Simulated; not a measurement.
Consider the redistribution: `[ZnH][Br]` + `BSC(F)[SiH3]` → `B[S][ZnH]` + `FC([SiH3])Br`.

Computed with an electronic-structure code on PBE0-D4/def2-TZVP structures; ΔE is electronic, products minus reactants. CCSD(T)/CBS is the MP2 limit (def2-TZVPP, def2-QZVPP) plus CCSD(T) − MP2 in def2-TZVPP, frozen cores. Functionals use def2-TZVPP. For Br outer-core shells are correlated without core-valence functions, which leaves a few kJ/mol of doubt a bond. Scalar relativity is left out up to krypton. One conformer a species, not always the lowest.

```json
{"species": "`[ZnH][Br]`", "PBE-D4 energy (Eh)": "-4353.54416"}
{"species": "`BSC(F)[SiH3]`", "PBE-D4 energy (Eh)": "-853.66021"}
{"species": "`B[S][ZnH]`", "PBE-D4 energy (Eh)": "-2203.80692"}
{"species": "`FC([SiH3])Br`", "PBE-D4 energy (Eh)": "-3003.37161"}
```

Problem. Work out ΔE.

Solution. ΔE = (-2203.80692) + (-3003.37161) − (-4353.54416) − (-853.66021) = 0.02584 Eh = +0.70 eV. CCSD(T)/CBS gives +0.77 eV.

Largest T1 diagnostic among the species: 0.017.

From PBE to PBE0 (25 % exact exchange), in def2-TZVPP and without D4, ΔE moves by +0.06 eV. In def2-TZVPP, CCSD(T) changes the Hartree–Fock value by −0.24 eV (the triples alone add −0.04 eV) and MP2 changes it by −0.26 eV.

Wall-clock times of runs on species here (3 to 11 atoms): PBE-D4/def2-TZVPP single point (4 runs), 1.6 to 2.3 s each on 2 to 4 threads; CCSD(T)/def2-TZVPP single point (2 runs), 94 s to 2.5 min each on 4 threads. They ran on various AMD EPYC and Arm Neoverse processors (where recorded). Some hosts were shared with other jobs. The program was a development build.
